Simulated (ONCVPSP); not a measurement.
## uranium (U), ONCV: configuration errors across variants

```json
{
  "Element": "uranium (U)",
  "Generator": "ONCVPSP 4.0.1",
  "Type": "optimised norm-conserving Vanderbilt (ONCV)",
  "Functional": "PBE",
  "Relativity": "scalar-relativistic",
  "Frozen core": "[Xe] 4f14 5d10",
  "Valence charge": "14",
  "Reference configuration": "5f3 6s2 6p6 6d1 7s1.75 7p0.25",
  "Partial waves": "6s+7s: rc 2.50 bohr, ncon 4, nbas 7, qcut 6.3 1/bohr, 3 projectors, debl 1 Ha; 6p+7p: rc 2.80 bohr, ncon 4, nbas 7, qcut 5.1 1/bohr, 2 projectors; 6d: rc 3.85 bohr, ncon 4, nbas 9, qcut 4.6 1/bohr, 3 projectors, debl 0.6 Ha; 5f: rc 1.55 bohr, ncon 3, nbas 7, qcut 12.5 1/bohr, local",
  "Local potential": "the f channel",
  "Core correction": "polynomial model core, fcfact 0.6"
}
```

All-electron excitation energies from the reference (eV): (1) 5f3 6s2 6p6 6d1 7s2 7p0 -0.777; (2) 5f3 6s2 6p6 6d1 7s1 7p0 5.930; (3) 5f3 6s2 6p6 6d1 7s0 7p0 17.978; (4) 5f2 6s2 6p6 6d1 7s2 7p0 7.720.

A true bound ghost makes a file unfit for plane-wave use even where its test errors are small: the radial tests pick states by their node count and pass the ghost by.

Errors AE − PS in meV (a dash: test not solved or not reliable):

| change | (1) | (2) | (3) | (4) | bound ghosts | GHOST(+) flags above zero |
| --- | --- | --- | --- | --- | --- | --- |
| base | +0.4 | -3.6 | -10 | +34 | s, p | d |
| d: qcut 2.7 | +0.4 | -4.1 | -19 | -2.4 | s, p, d | none |
| d: qcut 3.7 | +0.4 | -3.6 | -12 | +26 | s, p | d |
| d: qcut 4.3 | +0.4 | -3.6 | -10 | +32 | s, p | d |
| d: qcut 4.7 | +0.4 | -3.6 | -10 | +35 | s, p | d |
| d: qcut 5.3 | +0.4 | -3.6 | -9.9 | +36 | s, p | d |
| d: qcut 5.9 | +0.4 | -3.5 | -11 | +20 | s, p | d |
| d: qcut 6.5 | +0.4 | -3.2 | -9.2 | – | s, p, d | none |
| d: qcut 7 | +0.4 | -5.6 | -13 | +225 | s, p | d |

(1) Give the same row for: d: qcut 3.4.

## Answers

(1) +0.4, -3.7, -13, +20; bound ghosts: s, p, d; GHOST(+) flags above zero: none.

Run times: 10 timed runs behind this took 7.1 to 7.9 s of wall time each (median 7.7 s), on one thread (processor not recorded).
